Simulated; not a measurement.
Kinetic energies: the exact non-interacting value of the Kohn-Sham orbitals and orbital-free approximations, in hartree. Species: F2+ [He] 2s2 2p3; Mg2+ [Ne]; Ga8+ [Ar] 3d5. Method: non-relativistic Kohn-Sham, LDA (Slater exchange, Perdew-Wang correlation), spin-polarised, spherical densities, point nucleus; computed with a radial shooting solver on a logarithmic mesh with Libxc functionals. Every spin shell is full or empty, so the densities are truly spherical. Functionals are evaluated on that one density, not self-consistently.

| functional | F2+ | Mg2+ | Ga8+ |
|---|---|---|---|
| exact | 96.8303 | 197.727 | 1896.78 |
| Thomas-Fermi | 88.339 | 182.05 | 1777.7 |
| von Weizsacker | 74.296 | 131.36 | 943.83 |
| TF + vW | 162.64 | 313.41 | 2721.6 |
| TF + vW/5 | 103.20 | 208.32 | 1966.5 |
| LC94 | 96.931 | 197.86 | 1896.7 |
| APBEK | 97.007 | 198.12 | 1898.3 |
| revAPBEK | 97.571 | 198.96 | 1903.0 |
| Perdew 92 | 96.611 | 196.68 | 1882.8 |
| Thakkar | 96.945 | 197.64 | 1888.2 |
| LKT | 137.55 | 265.55 | 2348.2 |
| PG1 | 131.11 | 253.24 | 2256.0 |
| Ernzerhof | 97.900 | 198.31 | 1890.8 |

Time and hardware: 3 timed runs behind this took 0.14 to 0.2 s of wall time each, on one thread (processor not recorded).
